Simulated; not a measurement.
Reactions of `F[SiH2][SnH]1[CH2][S]1`.

Program: an electronic-structure code. Geometries: PBE0-D4/def2-TZVP. ΔE: electronic, gas phase. CCSD(T)/CBS adds triple-zeta CCSD(T) − MP2 to the extrapolated MP2 energy (def2 sets, frozen cores). This one scheme is used for every species. Functionals use def2-TZVPP. def2 core potentials past Kr. For Ga, Sn outer-core shells are correlated without core-valence functions, which leaves a few kJ/mol of doubt a bond. Scalar relativity is left out up to krypton. One conformer a species, not always the lowest.

```
                                                                                             reaction  PBE0-D4 (kJ/mol)  HF/CBS(def2) (kJ/mol)
                                 `F[SiH2][SnH]1[CH2][S]1` + `C#C` → `C#C[SiH2]F` + `[CH2]1[S][SnH2]1`                -4                    -29
               `F[SiH2][SnH]1[CH2][S]1` + `BC(O)[SiH3]` → `[OH][SnH]1[CH2][S]1` + `BC([SiH3])[SiH2]F`              -105                   -136
`F[SiH2][SnH]1[CH2][S]1` + `[NH2][Ga]([NH2])[SH]` → `[NH2][Ga]([SH])[SiH2]F` + `[NH2][SnH]1[CH2][S]1`                53                     55
                       `F[SiH2][SnH]1[CH2][S]1` + `C[SiH2]O` → `C[SiH2]O[SiH2]F` + `[CH2]1[S][SnH2]1`               -91                   -138
                              `F[SiH2][SnH]1[CH2][S]1` + CH₃NH₂ → `[NH2][SnH]1[CH2][S]1` + `C[SiH2]F`               -44                    -62
                         `F[SiH2][SnH]1[CH2][S]1` + `N[SiH3]` → `F[SiH2]N[SiH3]` + `[CH2]1[S][SnH2]1`               -42                    -71
                       `F[SiH2][SnH]1[CH2][S]1` + `C[SiH2]N` → `C[SiH2]N[SiH2]F` + `[CH2]1[S][SnH2]1`               -46                    -73
                       `F[SiH2][SnH]1[CH2][S]1` + `NC[SiH3]` → `F[SiH2]NC[SiH3]` + `[CH2]1[S][SnH2]1`               -32                    -51
```

(1) Give the CCSD(T)/CBS values in the same order. (An estimate is asked.)

Largest T1 diagnostic: 0.014, for `[OH][SnH]1[CH2][S]1`.

Answers

(1) The program gave: -8, -127, 58, -102, -57, -51, -53, -37 kJ/mol.

Wall times of runs on species here (4 to 13 atoms): PBE0-D4/def2-TZVPP single point (20 runs), 0.4 to 6 s each on 2 to 4 threads; PBE0-D4/def2-TZVP vibrational analysis (17 runs), 6 s to 4.7 min each on 2 to 4 threads, plus one NVIDIA H100 GPU for one of the runs. They ran on various AMD EPYC, Arm Neoverse and Intel Xeon processors (where recorded). Some hosts and some GPUs were shared, so the times are rough. The program was a development build.
